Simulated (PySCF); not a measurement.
## PBE on Po⁺ (polonium, charge +1)

Configuration: [Xe] 4f14 5d10 6s2 6p3, high-spin 4S determinant. All numbers are calculated (PySCF 2.14, scalar relativity by spin-free X2C-1e, in x2c-QZVPPall (16s10p9d6f1g, 142 functions)).

```
Total energy                        : -22197.90 hartree
One-electron energy                 : -30292.84 hartree
Hartree (Coulomb) energy            : 8507.20 hartree
Exchange-correlation energy         : -412.26 hartree
⟨S²⟩                                : 3.7513
⟨L²⟩                                : 0.000
Sum of ⟨r⟩                          : 47.38 bohr
Sum of ⟨r²⟩                         : 62.14 bohr²
Langevin diamagnetic susceptibility : -49.2 ×10⁻⁶ cm³/mol
Time after the integrals            : about 10 core-seconds
```

```
shell  electrons  mean orbital energy (eV)  rms radius, mean of both spins (bohr)
 1s α          1                  -92872.5                                 0.0175
 1s β          1                  -92872.4                                 0.0175
 2s α          1                  -16765.2                                 0.0706
 2s β          1                  -16765.2                                 0.0706
 2p α          3                  -14386.2                                 0.0653
 2p β          3                  -14386.1                                 0.0653
 3s α          1                   -4076.4                                  0.180
 3s β          1                   -4076.4                                  0.180
 3p α          3                   -3395.0                                  0.183
 3p β          3                   -3395.0                                  0.183
 3d α          5                   -2683.9                                  0.168
 3d β          5                   -2683.9                                  0.168
 4s α          1                   -954.52                                  0.393
 4s β          1                   -954.47                                  0.393
 4p α          3                   -729.76                                  0.420
 4p β          3                   -729.71                                  0.420
 4d α          5                   -465.98                                  0.445
 4d β          5                   -465.92                                  0.445
 4f α          7                   -181.26                                  0.468
 4f β          7                   -181.19                                  0.468
 5s α          1                   -179.50                                  0.858
 5s β          1                   -179.36                                  0.858
 5p α          3                   -115.12                                  0.975
 5p β          3                   -114.98                                  0.975
 5d α          5                   -41.636                                   1.26
 5d β          5                   -41.245                                   1.26
 6s α          1                   -25.553                                   2.14
 6s β          1                   -23.698                                   2.14
 6p α          3                   -13.816                                   2.76
```

Spin-orbit coupling, which splits the p, d and f shells strongly at this Z, is absent. Spin-orbit coupling is strong in this species (close to jj coupling), so the high-spin LS determinant is a model state, not a physical level.

Densities and radii are taken from the X2C orbitals without a picture-change correction, which distorts them close to the nucleus.
